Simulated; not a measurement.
`[F][AlH][CH2]S` + `C=CCC[SiH3]` → `[F][AlH][CH2][SiH3]` + `C=CCCS`  (formal exchange of groups at the Al–C bond)

Isolated molecules relaxed with PBE0-D4/def2-TZVP; ΔE leaves out vibrations. CCSD(T)/CBS adds triple-zeta CCSD(T) − MP2 to the extrapolated MP2 energy (def2 sets, frozen cores). DFT in def2-TZVPP. B3LYP here is the variant with VWN-RPA as its local correlation; programs differ in this. Each species was taken in one conformer, which may not be the lowest.

**Question.** Is it downhill or uphill in electronic energy at CCSD(T)/CBS, and by how much? (Best estimate.)

**Answer.** The program gave: Downhill: ΔE = -7.5 kcal/mol.

**Question.** What do these levels give: PBE-D4, r2SCAN-D4, PBE0-D4, ωB97X-V, ωB97M-V, PBE0, B3LYP, CCSD/def2-TZVPP, CCSD(T)/def2-TZVPP, SCS-MP2/def2-QZVPP, MP2/CBS(def2), CCSD/CBS(def2)? (An estimate is asked.)

**Answer.** Computed: PBE-D4 -7.1, r2SCAN-D4 -7.7, PBE0-D4 -7.3, ωB97X-V -7.0, ωB97M-V -7.1, PBE0 -7.2, B3LYP -6.4, CCSD/def2-TZVPP -7.2, CCSD(T)/def2-TZVPP -7.5, SCS-MP2/def2-QZVPP -7.3, MP2/CBS(def2) -7.9, CCSD/CBS(def2) -7.2 kcal/mol.

Largest T1 diagnostic among the species: 0.012.

In def2-TZVPP, CCSD(T) changes the Hartree–Fock value by −1.5 kcal/mol (the triples alone add −0.3 kcal/mol) and MP2 changes it by −1.9 kcal/mol.

Wall-clock times of runs on species here (8 to 15 atoms): PBE-D4/def2-TZVPP single point (4 runs), 3 to 3.6 s each; CCSD(T)/def2-TZVPP single point (4 runs), 77 s to 14 min each. They ran on 2 to 4 threads of Arm Neoverse V1 or Arm Neoverse V2. The hosts were shared, so the times are rough. The program was a development build.
